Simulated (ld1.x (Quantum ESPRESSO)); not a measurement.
Pseudopotential generation for Cr: ultrasoft, PBEsol, scalar-relativistic.

Input for ld1.x (Quantum ESPRESSO) 7.5:

```
&input
   title='Cr', zed=24., rel=1, dft='PBESOL', iswitch=3,
   config='[Ar] 3d5 4s1 4p0',
   nld=3, rlderiv=2.00, eminld=-7.0, emaxld=5.0, deld=0.02
 /
 &inputp
   pseudotype=3, tm=.true., lloc=-2, rcloc=1.40,
   nlcc=.true., new_core_ps=.true.,
   file_pseudopw='Cr.UPF', file_wfcaegen='ae.wfc', file_wfcncgen='nc.wfc', file_beta='beta', file_chi='chi', file_wfcusgen='us.wfc'
 /
6
3S  1  0   2.00   0.00  1.45  1.60  0.0
4S  2  0   1.00   0.00  1.45  1.60  0.0
3P  2  1   6.00   0.00  1.40  1.80  0.0
4P  3  1   0.00   0.00  1.40  1.80  0.0
3D  3  2   5.00   0.00  1.40  1.85  0.0
3D  3  2   0.00   0.30  1.40  1.85  0.0
 &test
   configts(1)='3s2 3p6 3d5 4s1 4p0'
 /
```

Command:

```bash
ld1.x < Cr.in > Cr.out
```

Resulting log (shortened: banner, matrices, multipoles, cross overlaps and the repeated all-electron block are left out):

```
[... start of the log left out ...]
       Setting wfc to zero for this iteration
       (This warning will only be printed once per wavefunction)

       Warning: n=2, l=1 expected 0 nodes, found 1
       Setting wfc to zero for this iteration
       (This warning will only be printed once per wavefunction)

       Zero norm: self consistency problem; state:  4 (l=  0, j=0.0)
       Zero norm: self consistency problem; state:  4 (l=  0, j=0.0)
       Zero norm: self consistency problem; state:  4 (l=  0, j=0.0)
       Zero norm: self consistency problem; state:  4 (l=  0, j=0.0)
       Zero norm: self consistency problem; state:  4 (l=  0, j=0.0)
       Zero norm: self consistency problem; state:  4 (l=  0, j=0.0)
       Zero norm: self consistency problem; state:  4 (l=  0, j=0.0)
       Zero norm: self consistency problem; state:  4 (l=  0, j=0.0)
       Zero norm: self consistency problem; state:  4 (l=  0, j=0.0)
       Zero norm: self consistency problem; state:  4 (l=  0, j=0.0)
       Zero norm: self consistency problem; state:  4 (l=  0, j=0.0)
       Zero norm: self consistency problem; state:  4 (l=  0, j=0.0)
       Zero norm: self consistency problem; state:  4 (l=  0, j=0.0)
       Zero norm: self consistency problem; state:  4 (l=  0, j=0.0)
       Zero norm: self consistency problem; state:  4 (l=  0, j=0.0)
       Zero norm: self consistency problem; state:  4 (l=  0, j=0.0)
       Zero norm: self consistency problem; state:  4 (l=  0, j=0.0)
       Zero norm: self consistency problem; state:  4 (l=  0, j=0.0)
       Zero norm: self consistency problem; state:  4 (l=  0, j=0.0)
       Zero norm: self consistency problem; state:  4 (l=  0, j=0.0)
       Zero norm: self consistency problem; state:  4 (l=  0, j=0.0)
       Zero norm: self consistency problem; state:  4 (l=  0, j=0.0)

 %%%%%%%%%%%%%%%%%%%%%%%%%%%%%%%%%%%%%%%%%%%%%%%%%%%%%%%%%%%%%%%%%%%%%%%%%%%%%%
     Error in routine run_pseudo (1):
     Errors in PS-KS equation
 %%%%%%%%%%%%%%%%%%%%%%%%%%%%%%%%%%%%%%%%%%%%%%%%%%%%%%%%%%%%%%%%%%%%%%%%%%%%%%

     stopping ...
```

The run stopped because the pseudo-atom solver did not find the valence states with the expected number of nodes, which is the usual sign of a ghost state.

The run took about 1.3 s on one core of a shared server CPU.
